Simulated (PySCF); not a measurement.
Compounds:
1. `C[Si](C)(C)c1ccnnc1`, C7H12N2Si
2. SMILES C(C)(=O)O, C2H4O2
3. SMILES FC(F)(F)c1ccc[pH]1, C5H4F3P
4. SMILES C#CP(C)C(F)=C(F)F, C5H4F3P
5. `C=C(C)[Si](N)(N)C(F)(F)F`, C4H9F3N2Si
6. `InChI=1S/C5H9N2P/c1-4-6-7(3)5(2)8-4/h1-3H3`
7. `C=N/C=C/Cl`, C3H4ClN
8. SMILES C/C(=C/C(F)(F)F)[SiH](N)N, C4H9F3N2Si

Theory: GFN2-xTB geometry, NMR shieldings at PBE0/pcSseg-1/GIAO, in PySCF (fast rotation and ring inversion assumed for equivalent nuclei, no solvent, single conformer, no relativistic terms).

Referencing at the same level of theory: ¹H (31.72 ppm), ¹³C (186.93 ppm) vs TMS. Acid and N–H amide carbonyl carbons lie up to 10 ppm further downfield in solution (hydrogen bonding). Shifts are as computed. Against solution values, carbons near 30 ppm lie about +3 ppm off and those near 130 ppm about +5 ppm; carbons on Cl a further +6 ppm. Of 1211 compounds with measured shifts, 218 miss one by over three times the rms of a fit or turn the order of signals round; such compounds aren't used in these exercises. Carbons bonded to Cl come out too deshielded. OH and NH positions are gas-phase values without hydrogen bonding to other molecules.

**Question.** Which show a ¹H signal below 0.7 ppm from a carbon-bound hydrogen?

**Answer.** 1 (0.33: hydrogen on a methyl carbon bonded to Si).

**Question.** Which show a ¹H signal above 9 ppm from a carbon-bound hydrogen?

**Answer.** 1 (9.55, 9.49: hydrogen on an aromatic CH next to a ring nitrogen).

**Question.** Which show a ¹H signal between 3 and 4.5 ppm from a carbon-bound hydrogen?

**Answer.** 6 (3.99: hydrogen on a methyl carbon bonded to N).

**Question.** Which give exactly 3 ¹³C signals?

**Answer.** 7 (δ 151.6, 151.4, 114.2).

Run times: 8 timed runs behind this (PBE0/pcSseg-1 NMR shielding; inputs of 8 to 22 atoms) took 4.9 s to 1.7 min of wall time each (median 29 s), on one thread of various Arm Neoverse processors (where recorded). Some hosts were shared, so the times are rough.
